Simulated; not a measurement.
CH3GeNO, SMILES `[NH2][Ge][CH]=O` (charge 0, multiplicity 3).

Cartesian coordinates (Å):
SMILES: [NH2][Ge][CH]=O
```xyz
7

N      1.4284    -0.1216     0.2531
Ge     0.3667     0.9246    -0.7892
C     -1.4580     0.2840    -0.3027
O     -1.5509    -0.6044     0.5216
H      1.0743    -0.8208     0.8850
H      2.4309    -0.0503     0.2486
H     -2.2913     0.7792    -0.8164
```
Charge 0, spin multiplicity 3.

**Question.** For the triplet at this planar geometry, give the CASSCF energy and the corrected energy for the program with frozen-core SC-NEVPT2@CASSCF(2e,2o)/cc-pVTZ // PBE0-D3(BJ)/def2-TZVP.

**Answer.** 
```yaml
CASSCF energy: -2244.3135 Ha
corrected_energy: -2245.0751 Ha
```
